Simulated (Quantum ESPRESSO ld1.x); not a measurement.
Results of a calculation; reference values are marked as such.
Species: the protactinium ion Pa+. Configuration: [Rn] 6d2 7s2 (not the ground configuration).

Code: ld1.x of Quantum ESPRESSO 7.5. Model: scalar-relativistic Kohn-Sham, LDA (Slater exchange, Perdew-Wang correlation), spin-polarised, spherical densities, point nucleus; open shells are filled with parallel spins first.

Energy parts (eV):
part                      energy
total                  -739927.8
kinetic                 867153.8
electron-nucleus      -1869453.1
Hartree                 274573.5
exchange-correlation    -12202.1

Orbitals (lengths in bohr, moments of r in powers of bohr; r(max) is where P^2 peaks; r(90%) holds 90 % of the orbital's charge):
| orbital | occ. | eigenvalue (eV) | r(max) | r(90%) | <r> |
|---|---|---|---|---|---|
| 1s up | 1 | -112987 | 0.0083 | 0.0257 | 0.01387 |
| 1s down | 1 | -112987 | 0.0083 | 0.0257 | 0.01387 |
| 2s up | 1 | -21052.4 | 0.049 | 0.0909 | 0.05825 |
| 2s down | 1 | -21052.3 | 0.049 | 0.0909 | 0.05825 |
| 2p up | 3 | -17553.8 | 0.042 | 0.0886 | 0.05414 |
| 2p down | 3 | -17553.7 | 0.042 | 0.0886 | 0.05414 |
| 3s up | 1 | -5307.80 | 0.139 | 0.221 | 0.1503 |
| 3s down | 1 | -5307.78 | 0.139 | 0.221 | 0.1503 |
| 3p up | 3 | -4334.49 | 0.141 | 0.231 | 0.1543 |
| 3p down | 3 | -4334.47 | 0.141 | 0.231 | 0.1543 |
| 3d up | 5 | -3477.24 | 0.116 | 0.217 | 0.1403 |
| 3d down | 5 | -3477.21 | 0.116 | 0.217 | 0.1403 |
| 4s up | 1 | -1354.55 | 0.309 | 0.466 | 0.3260 |
| 4s down | 1 | -1354.51 | 0.309 | 0.466 | 0.3260 |
| 4p up | 3 | -1036.55 | 0.329 | 0.507 | 0.3509 |
| 4p down | 3 | -1036.51 | 0.329 | 0.507 | 0.3509 |
| 4d up | 5 | -712.417 | 0.335 | 0.539 | 0.3644 |
| 4d down | 5 | -712.376 | 0.335 | 0.539 | 0.3644 |
| 4f up | 7 | -366.903 | 0.290 | 0.562 | 0.3622 |
| 4f down | 7 | -366.860 | 0.290 | 0.562 | 0.3622 |
| 5s up | 1 | -312.163 | 0.645 | 0.961 | 0.6807 |
| 5s down | 1 | -312.056 | 0.645 | 0.961 | 0.6807 |
| 5p up | 3 | -214.053 | 0.715 | 1.09 | 0.7659 |
| 5p down | 3 | -213.947 | 0.715 | 1.09 | 0.7659 |
| 5d up | 5 | -109.745 | 0.813 | 1.31 | 0.8999 |
| 5d down | 5 | -109.627 | 0.813 | 1.31 | 0.8994 |
| 6s up | 1 | -59.4180 | 1.37 | 2.08 | 1.472 |
| 6s down | 1 | -58.9511 | 1.36 | 2.07 | 1.467 |
| 6p up | 3 | -34.5383 | 1.60 | 2.55 | 1.783 |
| 6p down | 3 | -33.8095 | 1.60 | 2.54 | 1.774 |
| 6d up | 2 | -11.2887 | 2.21 | 3.93 | 2.639 |
| 6d down | 0 | -10.3835 | 2.21 | 4.02 | 2.673 |
| 7s up | 1 | -11.3021 | 3.17 | 4.97 | 3.492 |
| 7s down | 1 | -10.6263 | 3.19 | 5.10 | 3.566 |

The highest occupied level is 7s down at -10.626 eV. The density falls to 0.001 e/bohr^3 at r = 5.01 bohr. Summed over all electrons, <r^2> = 89.21 bohr^2, which gives a Langevin (diamagnetic) susceptibility term of -70.7 x 10^-6 cm^3/mol. Spin moment in Bohr magnetons: 2.

Time and hardware: the run behind this took 0.98 s on one thread (processor not recorded).
